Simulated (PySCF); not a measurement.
**$^{19}$F chemical shifts**

PySCF calculation with GIAO PBE0/pcSseg-1 shieldings and geometry: GFN2-xTB; no solvent model, single conformer, relativity neglected, equivalent nuclei averaged.

Shieldings were converted by a linear fit to measured shifts: $^{19}$F: δ = 146.13 − 0.903σ +14.6 on sp3 carbon (rms 6.0 ppm, 223 shifts, 7.0 ppm with the 5 outliers that the fit left out vs CFCl3, solution or neat liquid). Occasional misses reach two or three times the rms, and more in compound classes unlike the fitted ones.

**Question.** Give the $^{19}$F shifts of `C=Cc1ccc(C)c(F)p1`.

**Answer.** 
| compound | environment | δ (ppm) |
| --- | --- | --- |
| C=Cc1ccc(C)c(F)p1 | aryl fluorine | -87.3 |

**Question.** Match the shifts -62.5, -79.7, -111.4, -219.8 ppm to `C#C[C@@]1(CF)C=C(Cl)OCC1`, `C=C(C(F)(F)F)S(C)(=O)=O`, `Fc1cccc(C2CC2)p1`, `C/C=P\c1cccc(F)c1`.

**Answer.** -62.5: C=C(C(F)(F)F)S(C)(=O)=O (fluorine of a CF3 group); -79.7: Fc1cccc(C2CC2)p1 (aryl fluorine); -111.4: C/C=P\c1cccc(F)c1 (aryl fluorine); -219.8: C#C[C@@]1(CF)C=C(Cl)OCC1 (fluorine on an sp3 carbon).

Time and hardware: 5 timed runs behind this (PBE0/pcSseg-1 NMR shielding; inputs of 15 to 19 atoms) took 33 s to 2.9 min of wall time each (median 48 s), on one thread of Arm Neoverse V1 or Arm Neoverse V2 (where recorded). Some hosts were shared with other jobs.
